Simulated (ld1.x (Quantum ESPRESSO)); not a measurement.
What one change does to a pseudopotential (astatine (At), ultrasoft)

astatine (At), ultrasoft, made with ld1.x (Quantum ESPRESSO) 7.5 (PBE, scalar-relativistic). Core [Xe] 4f14, reference 5d10 6s1.5 6p5.5. Waves: 6s (bound): rcut 1.55, rcutus 1.80 bohr; 6s channel at 0.3 Ry: rcut 1.55, rcutus 1.80 bohr; 6p (bound): rcut 1.60, rcutus 2.15 bohr; 6p channel at 1.5 Ry: rcut 1.60, rcutus 2.15 bohr; 5d (bound): rcut 1.15, rcutus 1.40 bohr; 5d channel at 1.5 Ry: rcut 1.15, rcutus 1.40 bohr. Local part: all-electron potential smoothed inside 1.70 bohr (lloc = -1). Core correction: none. Augmentation charge: PSQ, radius 1.25 bohr.

All-electron outer shells of the reference configuration (PBE, scalar-relativistic, ld1.x):

```tsv
shell	level (eV)	outermost node (bohr)	outermost maximum (bohr)
5s	-187.38	0.43	0.74
5p	-117.67	0.46	0.82
5d	-40.40	0.49	0.97
6s	-19.85	0.93	1.70
6p	-6.98	1.07	2.16
```

Change: wave 6p channel at 1.5 Ry: rcut 1.60, rcutus 2.15 bohr becomes 6p channel at -0.22 Ry: rcut 1.60, rcutus 2.15 bohr.

Cutoffs: the cutoffs (Ry, on a coarse ladder) from which the occupation-weighted sum of valence levels, in a spherical-Bessel basis at the reference potential, stays within 10 and 1 mRy of its value at 400 Ry; they do not see the model core or the augmentation charge, which bear on the density cutoff. Errors are all-electron minus pseudo energies relative to the spin-unpolarised reference configuration.

How do hardness, ghosts and transferability respond?

The potential gets neither clearly harder nor softer (80 Ry and 140 Ry → 80 Ry and 140 Ry); both files keep a bound ghost (s); of the 7 tests that both files solve, the error grows in 0 and shrinks in 1 by more than 15 % and 0.3 meV (median size 2.1 → 1.4 meV); the range in which the p phases agree narrows (upper end 3.9 → 2.5).

| quantity | base | changed |
| --- | --- | --- |
| cutoff, loose | 80 Ry | 80 Ry |
| cutoff, tight | 140 Ry | 140 Ry |
| bound ghosts | s | s |
| error for 5d10 6s2 6p5, meV [ΔE -6.39 eV] | +0.8 | +0.8 |
| error for 5d10 6s2 6p4, meV [ΔE 4.09 eV] | -3.0 | -3.0 |
| error for 5d10 6s2 6p3, meV [ΔE 22.79 eV] | -11 | -11 |
| error for 5d10 6s2 6p2, meV [ΔE 50.42 eV] | -26 | -25 |
| error for 5d10 6s1 6p6, meV [ΔE 6.47 eV] | -1.4 | -1.3 |
| error for 5d9 6s2 6p5, meV [ΔE 39.98 eV] | -2.1 | +0.4 |
| error for 5d10 6s2 6p5.3, meV [ΔE -8.07 eV] | +1.4 | +1.4 |
| s: phases at 2.34 bohr within 0.05 rad from the reference energy up to (Ry; the scan ends near 5) | 4.7 | 4.7 |
| p: phases at 2.34 bohr within 0.05 rad from the reference energy up to (Ry; the scan ends near 5) | 3.9 | 2.5 |
| d: phases at 2.34 bohr within 0.05 rad from the reference energy up to (Ry; the scan ends near 5) | to the end of the scan | to the end of the scan |
| lowest overlap eigenvalue by channel | s 0.41, p 0.45, d 0.41 | s 0.41, p 0.46, d 0.41 |

 A true bound ghost makes a file unfit for plane-wave use even where its test errors are small: the radial tests pick states by their node count and pass the ghost by.

Two timed runs behind this took 2.5 s of wall time each, on one thread (processor not recorded).
